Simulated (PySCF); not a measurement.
C2H6ClGa (SMILES [CH3][Ga]([CH3])[Cl]), singlet, at a GFN2-xTB geometry (such geometries of metal compounds can be far from the true shape).

Input for PySCF:
```python
from pyscf import gto, scf, dft

mol = gto.M(
    atom='''
Ga   -0.23882611    0.10083400   -0.14092768
C    -1.80146295   -1.21572828   -0.23393842
H    -1.48974737   -2.11234972   -0.77670352
H    -2.67761150   -0.79304802   -0.72665403
H    -2.07741138   -1.52198383    0.77883123
C    -0.06504875    2.00184560   -0.87573406
H     0.73235088    2.03166984   -1.62340480
H     0.21697965    2.67872738   -0.06457972
H    -0.98796556    2.36112255   -1.33204575
Cl    1.46388735   -0.61686449    0.86890290
''',
    basis='3-21g',
    verbose=4,
)

mf = dft.RKS(mol)
mf.xc = 'r2scan'
mf.kernel()
```

Problem. What does this run give for the total energy, nuclear repulsion energy, HOMO energy, HOMO-LUMO gap, Mulliken (on the basis functions themselves) charges in atom order?

Solution. 
- total energy = -2452.662541 Ha
- nuclear repulsion energy = 340.7055 Eh
- HOMO energy = -6.64 eV
- HOMO-LUMO gap = 5.27 eV
- Mulliken (on the basis functions themselves) charges in atom order = Ga1 0.93, C2 -1.00, H3 0.25, H4 0.24, H5 0.25, C6 -1.00, H7 0.25, H8 0.25, H9 0.24, Cl10 -0.41
